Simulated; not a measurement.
**Reading a saddle point**

A first-order saddle point of SiN₂H₉F, closed shell, PBE0-D4/def2-TZVP, with one imaginary mode of 240i cm⁻¹:

```xyz
13
angstrom
Si -0.9287 0.8734 -0.6792
N -0.4993 -0.8930 -0.6900
H -0.8527 1.7167 -1.9025
H -0.9153 1.4966 0.6864
H -2.4340 0.5896 -0.7071
H 1.3466 0.3585 0.6197
F 0.9619 1.0987 -0.6007
H 0.4066 -0.9384 0.6498
N 1.1873 -0.4781 1.2843
H -1.3056 -1.4808 -0.8510
H 0.1999 -1.1061 -1.3926
H 2.0068 -1.0602 1.4017
H 0.8265 -0.1771 2.1815
```

Basis: def2-TZVPP and def2-QZVPP; cores frozen in the correlated methods. Extrapolation: Hartree–Fock as exp(−7.88 √X), correlation as X^−2.97.

(1) Which contacts change along the imaginary mode, and what lies on either side? (A judgement: the text doesn't fix the answer.)

(2) Which side is lower, and how far does the saddle lie above each? (An estimate is asked for; the value comes from the calculation.)

The T1 diagnostic stays at or below 0.011.

Results:

(1) Computed: The step is SiNH₅ ([NH2][SiH3]) + NH₃ + HF → SiH₃F ([F][SiH3]) + NH₃ + NH₃ (still joined by a long Si–N bond), with the molecules in contact on both sides. Shortening one way: Si1–F7, N2–H8, H6–N9; lengthening the same way: Si1–N2, H6–F7, H8–N9.
```csv
pair,one side (Å),saddle (Å),other side (Å)
Si1–F7,3.97,1.91,1.71
N2–H8,2.29,1.62,1.04
H6–N9,1.57,1.08,1.02
Si1–N2,1.73,1.82,1.97
H6–F7,0.98,1.48,2.21
H8–N9,1.02,1.11,1.87
```

(2) By the calculation: The side with Si1–F7, N2–H8, H6–N9 short is lower by 5.3 kJ/mol; the saddle lies 60.6 kJ/mol above it and 55.3 kJ/mol above the other (CCSD(T) at an estimated basis limit (MP2 extrapolated from triple and quadruple zeta, plus CCSD(T) − MP2 in triple zeta); electronic energies).

Steps of this kind, hydrogen fluoride cutting a network bond, underlie vapour etching and the fluorination step of atomic layer etching.

Labels in which every atom is bracketed show which atoms are joined, not bond orders.

For scale, one of the runs: CCSD(T)/def2-TZVPP, 261 basis functions, launched by `dft run in.yaml --threads 8 --pin off --events-out ev --progress --plain --max-ram 19148MiB`. The run took 96 s on 8 CPU threads of an Arm Neoverse V2 (shared host), with 6.4 GiB of host memory at its peak.
